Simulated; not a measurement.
The numbers below are computed, except where a source is named.
All-electron atom: Cn in [Rn] 5f14 6d10 7s2 (a chosen configuration; the ground configuration is not known). Level of theory: non-relativistic Kohn-Sham, PW91, spin-polarised, spherical densities, point nucleus; relativity is left out, which matters for an element this heavy (a radial shooting solver on a logarithmic mesh with Libxc functionals).

Unscreened Slater integrals over Kohn-Sham orbitals (cm^-1). They are taken over the spin-up orbitals. Empty in this configuration: 7p.

F0(7s,7s): 58607
F0(7s,6d): 71819
G2(7s,6d): 11295
F0(7s,6p): 74007
G1(7s,6p): 3743.8
F0(7s,7p): 47502
G1(7s,7p): 28316
F0(6d,6d): 119410
F2(6d,6d): 63186
F4(6d,6d): 42289
F0(6d,6p): 133910
F2(6d,6p): 68706
G1(6d,6p): 83152
G3(6d,6p): 52158
F0(6d,7p): 53141
F2(6d,7p): 12972
G1(6d,7p): 4539.5
G3(6d,7p): 3662.6
F0(6p,6p): 156200
F2(6p,6p): 85808
F0(6p,7p): 53996
F2(6p,7p): 9087.2
G0(6p,7p): 1165.1
G2(6p,7p): 1603.1
F0(7p,7p): 41093
F2(7p,7p): 21133

Timing: the run behind this took 0.32 s of wall time on one thread (processor not recorded).
